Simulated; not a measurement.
`C=C[SiH2][AlH2]` + `[SiH3][AlH][SH]` → `[AlH2][S][AlH][SiH3]` + `C=C[SiH3]` at 500 K and 1 bar (cleavage of the Al–Si bond).

Program: an electronic-structure code. Geometries: PBE0-D4/def2-TZVP. ΔE: electronic, gas phase. CCSD(T)/CBS is the MP2 limit (def2-TZVPP, def2-QZVPP) plus CCSD(T) − MP2 in def2-TZVPP, frozen cores. Each species was taken in one conformer, which may not be the lowest. Close contacts that the SMILES don't draw, and that count in the energies: H···Al 2.01 Å in `[AlH2][S][AlH][SiH3]`.

```csv
species,CCSD(T)/CBS energy (Eh),H − E (kJ/mol),S (J/(mol·K))
`C=C[SiH2][AlH2]`,-611.35956,239.3,427.1
`[SiH3][AlH][SH]`,-931.90162,149.9,399.6
`[AlH2][S][AlH][SiH3]`,-1174.55075,180.4,443.9
`C=C[SiH3]`,-368.76077,209.7,334.4
```

H − E and S are ideal-gas, rigid-rotor, harmonic terms from PBE0-D4/def2-TZVP, for one conformer and one mirror image of each species. 1 Eh = 2625.50 kJ/mol, R = 8.31446 J/(mol·K).

Task: By hand: ΔE, ΔH, ΔS and ΔG.

Result: ΔE = (-1174.55075) + (-368.76077) − (-611.35956) − (-931.90162) = -0.05034 Eh = -132.2 kJ/mol. Δ(H − E) = 180.4 + 209.7 − 239.3 − 149.9 = 0.9, so ΔH = -131.3 kJ/mol. ΔS = 443.9 + 334.4 − 427.1 − 399.6 = -48.4 J/(mol·K). ΔG = -131.3 − 500 × (-48.4)/1000 = -107.1 kJ/mol.

Task: By hand: the equilibrium constant, and the temperature at which ΔG would vanish if ΔH and ΔS stayed fixed.

Result: log₁₀ K = −ΔG/(RT ln 10) = 11.2. ΔG = 0 at ΔH/ΔS = 2713 K, far beyond where these terms or the molecules hold.

ΔH outweighs TΔS. A doubt of 5 kJ/mol in ΔE shifts log₁₀ K by 0.5 here. Other conformers and mirror images would add mixing entropy, several J/(mol·K) or more a flexible species. Modes under 60 cm⁻¹, often nearly free rotors, make the harmonic entropy too high. These are equilibria of isolated gas molecules and say nothing of rates. Largest T1 diagnostic: 0.013 (customary marks: 0.02 for closed shells, 0.045 for open ones).

Wall times of runs on species here (8 to 11 atoms): PBE0-D4/def2-TZVPP single point (4 runs), 1.9 to 8.5 s each; MP2/def2-QZVPP single point (4 runs), 12 to 48 s each; PBE0-D4/def2-TZVP relaxation (4 runs), 13 s to 2.3 min each; PBE0-D4/def2-TZVP vibrational analysis (4 runs), 65 s to 4.4 min each; CCSD(T)/def2-TZVPP single point (4 runs), 19 s to 10 min each. They ran on 2 threads of Arm Neoverse V1 or Arm Neoverse V2 (where recorded). Some hosts were shared with other jobs. The program was a development build.
